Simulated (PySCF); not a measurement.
**Identify the compound**

Molecular formula: C$_{6}$H$_{6}$F$_{3}$OP. Simulated spectra:

$^{1}$H NMR (400 MHz, computed): δ 2.16 (s, 3H), 1.68 (m, 3H).

$^{13}$C{$^{1}$H} NMR (computed): δ 171.1, 141.0, 108.5, 80.6, 20.2, 5.2.

Single conformer, one averaged value for each set of equivalent atoms, gas phase, non-relativistic Hamiltonian. GIAO PBE0/pcSseg-1 shieldings; GFN2-xTB geometry; PySCF 2.14.0 with density-fitted response routines.

Referencing at the same level of theory: $^{1}$H, $^{13}$C vs TMS.

Problem. Which of these isomers gave the spectra?
A. CC#C[P@](C)(=O)C(F)=C(F)F
B. O=[P@H]1C=C[C@H](C(F)(F)F)C=C1
C. CP(c1ccco1)C(F)(F)F

Solution. A. 

6 carbon signals for 6 carbons: no two carbons are equivalent. Carbon types of the structure: 4 × C, 2 × CH3, which accounts for all hydrogens. δC 171.1, 141.0: fully substituted alkene carbon. δC 108.5, 80.6: alkyne carbon. δC 20.2: methyl carbon bonded to P. δC 5.2: propargylic methyl carbon; a saturated carbon with 1 carbon neighbour and no heteroatom attached. δH 1.68: hydrogen on a methyl carbon bonded to P.

The others: CP(c1ccco1)C(F)(F)F would give 4 signals for carbon-bound and other non-exchanging H, not 2; O=[P@H]1C=C[C@H](C(F)(F)F)C=C1 would give 4 carbon signals, not 6.

Splittings by $^{19}$F and $^{31}$P in the carbon and heteronuclear signals aren't shown, as no couplings were computed. Shifts are as computed. Against solution values, carbons near 30 ppm lie about +3 ppm off and those near 130 ppm about +5 ppm. Of 1211 compounds with measured shifts, 218 miss one by over three times the rms of a fit or turn the order of signals round; such compounds aren't used in these exercises. Multiplicities follow the n + 1 count of equivalent neighbours, as no J values were calculated; m marks all less simple cases, F and P coupling included.

Timing: 3 timed runs behind this (PBE0/pcSseg-1 NMR shielding; inputs of 17 atoms) took 2 to 2.2 min of wall time each, on one thread (processor not recorded).
